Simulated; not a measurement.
Question: Cf XXVII, 72 electrons, occupied as [Xe] 4f14 5d4. Calculated with a radial shooting solver on a logarithmic mesh with Libxc functionals: Dirac Kohn-Sham, exchange-only PBE, spin-unpolarised, spherical densities, finite nucleus; open shells fill j = l - 1/2 first; Fermi nuclear charge, rms radius 5.84 fm (estimated from 0.836 A^(1/3) + 0.57 fm). Some entries of the table are withheld. Estimate them.

orbital  occ.  eigenvalue (eV)  r(max) (bohr)
1s1/2       2              (1)       0.007213
2s1/2       2        -26542.40        0.04398
2p1/2       2        -25709.68            (2)
2p3/2       4        -20443.36            (3)
3s1/2       2        -7332.664         0.1245
3p1/2       2        -6944.958         0.1147
3p3/2       4        -5709.624         0.1339
3d3/2       4              (4)         0.1024
3d5/2       6              (5)         0.1074
4s1/2       2              (6)         0.2758
4p1/2       2        -2235.021         0.2709
4p3/2       4        -1899.241         0.3070
4d3/2       4        -1613.936         0.2935
4d5/2       6        -1553.199         0.3035
4f5/2       6        -1178.299         0.2533
4f7/2       8        -1161.392         0.2575
5s1/2       2        -1019.802         0.5538
5p1/2       2        -943.2447         0.5632
5p3/2       4        -845.2179         0.6268
5d3/2       4        -727.3305         0.6508
5d5/2       0        -710.2876         0.6683

Answer: 
(1) 1s1/2 eigenvalue (eV): -135791.9
(2) 2p1/2 r(max) (bohr): 0.03075
(3) 2p3/2 r(max) (bohr): 0.04049
(4) 3d3/2 eigenvalue (eV): -5096.791
(5) 3d5/2 eigenvalue (eV): -4855.573
(6) 4s1/2 eigenvalue (eV): -2414.896

Run time: the run behind this needed 0.15 s on one thread (processor not recorded).
